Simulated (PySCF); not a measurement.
Method: ωB97X-D3(BJ)/def2-TZVP // PBE0-D3(BJ)/def2-SVP (PySCF). All species are isolated molecules in the gas phase. One relaxed conformer stands for a flexible species; it need not be the lowest. Delta-SCF ions had no search for a lower state. 

Reference species (SMILES): `C[N](C)[In]([I])[N](C)C` (C–N–In–I torsion -178°, I–In–N–C torsion 2°) (neutral, multiplicity 1).

vertical ionisation energy (Delta-SCF): 7.92 eV
HOMO: -8.34 eV

Changed species: `C[N](C)[In]([N](C)C)[N](C)C` (0 of 3 N(CH3)2 replaced by I; the reference has 1 of 3 N(CH3)2 replaced by I).

Task: Give the shifts of the vertical ionisation energy (Delta-SCF) and HOMO.

Result: the vertical ionisation energy (Delta-SCF) decreases by 0.27 eV, to 7.65 eV; the HOMO goes up by 0.31 eV, to -8.03 eV.
